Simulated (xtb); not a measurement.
xtb input (GFN1-xTB):

```bash
xtb mol.xyz --gfn 1 --sp --chrg 0 --uhf 0
```
mol.xyz:
```
6

B      0.01827732    -0.01967071     0.02476731
F      1.23929023    -0.49341957    -0.23190531
F     -0.51025756    -0.29119197     1.21980641
N     -0.67924097     0.73102389    -0.92042913
H     -1.59871957     1.09644554    -0.74685486
H     -0.29927426     0.94624460    -1.82508776
```

End of the output:

```
         :::::::::::::::::::::::::::::::::::::::::::::::::::::
         ::                     SUMMARY                     ::
         :::::::::::::::::::::::::::::::::::::::::::::::::::::
         :: total energy             -16.101498361139 Eh    ::
         :: gradient norm              0.010366671528 Eh/a0 ::
         :: HOMO-LUMO gap              7.365435824565 eV    ::
         ::.................................................::
         :: SCC energy               -16.197931775604 Eh    ::
         :: -> electrostatic           0.055007961313 Eh    ::
         :: repulsion energy           0.097395567093 Eh    ::
         :: dispersion energy         -0.000962152629 Eh    ::
         :: halogen bond corr.         0.000000000000 Eh    ::
         :: add. restraining           0.000000000000 Eh    ::
         :: total charge               0.000000000000 e     ::
         :::::::::::::::::::::::::::::::::::::::::::::::::::::

           -------------------------------------------------
          |                Property Printout                |
           -------------------------------------------------

    * Orbital Energies and Occupations

         #    Occupation            Energy/Eh            Energy/eV
      -------------------------------------------------------------
         1        2.0000           -0.8425773             -22.9277
         2        2.0000           -0.8419257             -22.9100
         3        2.0000           -0.7815455             -21.2669
         4        2.0000           -0.6169953             -16.7893
         5        2.0000           -0.5895626             -16.0428
         6        2.0000           -0.5737303             -15.6120
         7        2.0000           -0.5680184             -15.4566
         8        2.0000           -0.5513824             -15.0039
         9        2.0000           -0.5320902             -14.4789
        10        2.0000           -0.5230262             -14.2323
        11        2.0000           -0.5142100             -13.9924
        12        2.0000           -0.4542062             -12.3596 (HOMO)
        13                         -0.1835314              -4.9941 (LUMO)
        14                         -0.1396203              -3.7993
        15                         -0.0785859              -2.1384
        16                          0.0592335               1.6118
Note: The following floating-point exceptions are signalling: IEEE_DENORMAL
normal termination of xtb
        17                          0.1923899               5.2352
        18                          0.4119259              11.2091
        19                          0.4166638              11.3380
        20                          0.6061782              16.4949
      -------------------------------------------------------------
                  HL-Gap            0.2706748 Eh            7.3654 eV
             Fermi-level           -0.3188688 Eh           -8.6769 eV

  Mulliken/CM5 charges         n(s)   n(p)   n(d)
     1B     0.65808  0.53951   0.766  1.575  0.000
     2F    -0.31079 -0.25675   1.800  5.511  0.000
     3F    -0.31079 -0.25675   1.800  5.511  0.000
     4N    -0.49174 -0.87635   1.421  4.071  0.000
     5H     0.22762  0.42517   0.772  0.000  0.000
     6H     0.22762  0.42517   0.772  0.000  0.000

Wiberg/Mayer (AO) data.
largest (>0.10) Wiberg bond orders for each atom

 ---------------------------------------------------------------------------
     #   Z sym  total        # sym  WBO       # sym  WBO       # sym  WBO
 ---------------------------------------------------------------------------
     1   5 B    3.256 --     4 N    1.265     2 F    0.984     3 F    0.984
     2   9 F    1.091 --     1 B    0.984
     3   9 F    1.091 --     1 B    0.984
     4   7 N    3.213 --     1 B    1.265     5 H    0.924     6 H    0.924
     5   1 H    0.950 --     4 N    0.924
     6   1 H    0.950 --     4 N    0.924
 ---------------------------------------------------------------------------

Topologies differ in total number of bonds
Writing topology from bond orders to xtbtopo.mol

 dipole moment from electron density (au)
     X       Y       Z
  -0.6775   0.7291  -0.9180  total (Debye):    3.442

           -------------------------------------------------
          | TOTAL ENERGY              -16.101498361139 Eh   |
          | GRADIENT NORM               0.010366671528 Eh/α |
          | HOMO-LUMO GAP               7.365435824565 eV   |
           -------------------------------------------------

------------------------------------------------------------------------
------------------------------------------------------------------------
 total:
 SCF:
```
